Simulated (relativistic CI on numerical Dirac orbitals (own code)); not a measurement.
## Forbidden lines of At¹⁹⁺

Method of calculation: Dirac-Coulomb-Breit CI, separate exchange-only KLI orbitals for each configuration, model QED (radiative potential, 1s self-energy scaled to tabulated hydrogen-like ionisation energies), unscaled Slater integrals (own radial code, finite nucleus).

Configuration list (outside the closed core [Kr] 4d10): 4f14 5s2 5p4, 4f14 5s 5p5, 4f14 5s2 5p3 5d, 4f14 5p6, 4f14 5s 5p4 5d, 4f13 5s2 5p5, 4f14 5s2 5p3 5f, 4f14 5s 5p4 5f, 4f14 5s2 5p3 5g, 4f14 5s2 5p3 6s, 4f14 5p5 5d, 4f14 5s 5p3 5d2, 4f14 5s 5p4 5g, 4f13 5s2 5p4 5d, 4f14 5s2 5p3 6p, 4f14 5s2 5p2 5d 5f, 4f14 5p5 6s, 4f14 5s 5p4 6s, 4f14 5s2 5p3 6d, 4f14 5s 5p3 5d 6s, 4f14 5s2 5p2 5d2, 4f14 5s2 5p 5d3, 4f14 5s 5p2 5d3, 4f14 5s2 5p 5d2 5f, 4f14 5s 5p2 5d2 5f, 4f14 5p4 5d2, 4f14 5p3 5d3, 4f13 5p5 5d2, 4f14 5p3 5d2 5f, 4f14 5s2 5p2 5d 6s, 4f14 5s2 5p 5d2 6s, 4f14 5s 5p2 5d2 6s, 4f14 5s2 5p 5d 5f 6s, 4f14 5s 5p2 5d 5f 6s, 4f14 5p5 5f, 4f13 5p6 5f, 4f14 5s2 5p2 6s2, 4f14 5s2 5p 5d 6s2, 4f14 5s 5p2 5d 6s2, 4f14 5s2 5p 5f 6s2, 4f14 5s 5p2 5f 6s2. Double excitations out of closed p, d and f shells are left out; levels of such configurations are missing from the list, as are those of other unlisted configurations, and high levels can miss mixing partners. These lack a partner that the ground configuration has and come out too high: 4f13 5s2 5p4 5d, 4f14 5s2 5p3 5g, 4f14 5s 5p4 5g, 4f14 5s2 5p3 6p, 4f14 5s2 5p3 6d.

| λ vac (Å) | Lower | Upper | Type | A (s⁻¹) | log gf |
| --- | --- | --- | --- | --- | --- |
| 89.007 | 4f14 5s2 5p4 3P_2 [1] | 4f13 5s2 5p5 3G_4 [46] | E2 | 1.90e+05 | -5.69 |
| 93.444 | 4f14 5s 5p5 3P°_2 [10] | 4f13 5s2 5p4 5d 3P°_0 [199] | E2 | 7.73e+05 | -5.99 |
| 94.040 | 4f14 5s2 5p3 5d 3F°_3 [9] | 4f13 5s2 5p4 5d 3G°_4 [170] | E2 | 1.29e+06 | -4.81 |
| 94.503 | 4f14 5s2 5p4 3P_2 [1] | 4f13 5s2 5p5 1F_3 [36] | E2 | 8.33e+05 | -5.11 |
| 94.732 | 4f14 5s2 5p4 3P_2 [1] | 4f13 5s2 5p5 3F_4 [35] | E2 | 1.19e+06 | -4.84 |
| 95.874 | 4f14 5s2 5p3 5d 3F°_3 [9] | 4f13 5s2 5p4 5d 5F°_5 [151] | E2 | 4.71e+05 | -5.15 |
| 95.920 | 4f14 5s2 5p4 1S_0 [2] | 4f13 5s2 5p5 1D_2 [41] | E2 | 9.25e+05 | -5.20 |
| 100.98 | 4f14 5s 5p5 3P°_2 [14] | 4f13 5s2 5p4 5d 3P°_0 [199] | E2 | 5.57e+05 | -6.07 |
| 122.79 | 4f14 5s2 5p4 1D_2 [4] | 4f13 5s2 5p5 3G_4 [46] | E2 | 2.01e+05 | -5.39 |
| 123.93 | 4f14 5s2 5p3 5d 3G°_5 [27] | 4f13 5s2 5p4 5d 3I°_7 [260] | E2 | 1.77e+05 | -5.21 |
| 301.79 | 4f14 5s2 5p3 5d 3D°_3 [21] | 4f14 5s2 5p3 5d 3F°_4 [51] | M1 | 8.81e+04 | -4.97 |
| 304.95 | 4f14 5s2 5p3 5d 5D°_4 [23] | 4f14 5s2 5p3 5d 3F°_4 [51] | M1 | 3.76e+05 | -4.33 |
| 307.19 | 4f14 5s2 5p4 3P_1 [3] | 4f14 5s2 5p4 3P_0 [5] | M1 | 1.08e+06 | -4.81 |
| 314.31 | 4f13 5s2 5p4 5d 3I°_7 [156] | 4f13 5s2 5p4 5d 3K°_7 [391] | M1 | 1.72e+05 | -4.42 |
| 323.52 | 4f14 5s2 5p4 3P_2 [1] | 4f14 5s2 5p4 1D_2 [4] | E2 | 3.59e+04 | -5.55 |
| 323.52 | 4f14 5s2 5p4 3P_2 [1] | 4f14 5s2 5p4 1D_2 [4] | M1 | 2.37e+05 | -4.73 |
| 326.96 | 4f14 5s2 5p4 1D_2 [4] | 4f14 5s2 5p4 3P_0 [5] | E2 | 1.14e+05 | -5.74 |
| 328.70 | 4f14 5s2 5p3 5d 3F°_4 [26] | 4f14 5s2 5p3 5d 3F°_4 [51] | M1 | 4.51e+04 | -5.18 |
| 334.87 | 4f14 5s2 5p3 5d 3F°_4 [11] | 4f14 5s2 5p3 5d 3G°_5 [27] | E2 | 1.73e+04 | -5.49 |
| 334.87 | 4f14 5s2 5p3 5d 3F°_4 [11] | 4f14 5s2 5p3 5d 3G°_5 [27] | M1 | 7.00e+04 | -4.89 |
| 335.98 | 4f14 5s2 5p3 5d 3G°_5 [27] | 4f14 5s2 5p3 5d 3F°_4 [51] | M1 | 1.01e+05 | -4.81 |
| 341.74 | 4f14 5s2 5p3 5d 3F°_3 [9] | 4f14 5s2 5p3 5d 3G°_4 [20] | E2 | 1.70e+04 | -5.57 |
| 341.74 | 4f14 5s2 5p3 5d 3F°_3 [9] | 4f14 5s2 5p3 5d 3G°_4 [20] | M1 | 5.78e+04 | -5.04 |
| 342.43 | 4f14 5s2 5p3 5d 3F°_4 [11] | 4f14 5s2 5p3 5d 3F°_4 [26] | M1 | 3.55e+04 | -5.25 |
| 345.53 | 4f14 5s2 5p4 3P_2 [1] | 4f14 5s2 5p4 3P_1 [3] | M1 | 3.71e+05 | -4.70 |
| 372.66 | 4f14 5s2 5p3 5d 3F°_4 [11] | 4f14 5s2 5p3 5d 5D°_4 [23] | M1 | 2.61e+05 | -4.31 |
| 398.67 | 4f14 5s2 5p4 1S_0 [2] | 4f14 5s2 5p4 3P_1 [3] | M1 | 1.07e+05 | -5.12 |
| 426.47 | 4f14 5s2 5p3 5d 3D°_3 [13] | 4f14 5s2 5p3 5d 3F°_4 [26] | M1 | 2.90e+04 | -5.15 |
| 465.94 | 4f14 5s2 5p3 5d 1F°_3 [40] | 4f14 5s2 5p3 5d 3F°_4 [51] | M1 | 6.90e+04 | -4.69 |
| 474.40 | 4f14 5s2 5p3 5d 3D°_3 [13] | 4f14 5s2 5p3 5d 5D°_4 [23] | M1 | 7.83e+04 | -4.62 |

Terms are leading LS components. Brackets give the number of a level in order of energy, since labels repeat. The list gives strong lines, with weight on those to low levels, among the lowest 400 of 9421 levels, so that lines to higher ones, which can be the strongest, are missing. Levels whose partners in the same complex of configurations lie outside the list can be far off, and so can their lines. Rates are taken at the computed energies, electric ones in the length gauge.

At this charge energies of transitions that change n are usually good to better than 1 %, and those within a shell (Δn = 0) to a few per cent.

LS names give the leading component of a level, which can be under half, so a name can repeat, a term be missing and a line seem to break the LS rules.

Timing: the run behind this needed 19 s of wall time on one thread of Arm Neoverse V2. The host was shared with other jobs, which can slow a run.
